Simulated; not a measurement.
Reactions of BH₅OSi, SMILES `B[SiH2]O`.

Gas-phase electronic energies from the program, PBE0-D4/def2-TZVP geometries. CCSD(T)/CBS adds triple-zeta CCSD(T) − MP2 to the extrapolated MP2 energy (def2 sets, frozen cores). This one scheme is used for every species. For Br, Ge outer-core shells are correlated without core-valence functions, which leaves a few kJ/mol of doubt a bond. Scalar relativity is left out up to krypton. Each species was taken in one conformer, which may not be the lowest.

(1) Order these by ΔE at CCSD(T)/CBS, lowest first. (Best estimate.)
A. `B[SiH2]O` + `[F][GeH2][Br]` → `O[SiH2][GeH2][F]` + `BBr`
B. `B[SiH2]O` + `BC(C)(C)F` → `BC(B)(C)F` + `C[SiH2]O`
C. `B[SiH2]O` + `C=N` → `B[SiH2]N=C` + H₂O
D. `B[SiH2]O` + `[AlH2][SH]` → `B[S][AlH2]` + `O[SiH3]`
E. `B[SiH2]O` + `[AlH2][SiH2][ZnH]` → `O[SiH2][SiH2][ZnH]` + `[BH2][AlH2]`
F. `B[SiH2]O` + `[SiH3][SiH2][BH][GeH3]` → `B[SiH2][SiH3]` + `O[SiH2][BH][GeH3]`
G. `B[SiH2]O` + `O[SiH](F)F` → `O[SiH2]O[SiH](F)F` + BH₃
H. `B[SiH2]O` + `O[SiH2][SiH3]` → `B[SiH](O)[SiH3]` + `O[SiH3]`

Largest T1 diagnostic: 0.015, for `[AlH2][SiH2][ZnH]`.

Answers

(1) G (-36.4 kcal/mol), D (-26.2 kcal/mol), B (-15.0 kcal/mol), A (-10.0 kcal/mol), H (-2.3 kcal/mol), F (0.0 kcal/mol), E (+5.4 kcal/mol), C (+10.9 kcal/mol).

Wall-clock times of runs on species here (3 to 13 atoms): PBE0-D4/def2-TZVP relaxation (24 runs), 0.8 to 96 s each; PBE0-D4/def2-TZVP vibrational analysis (20 runs), 0.8 s to 3 min each. They ran on 2 to 4 threads of various AMD EPYC, Arm Neoverse and Intel Xeon processors (where recorded). Some hosts were shared, so the times are rough. The program was a development build.
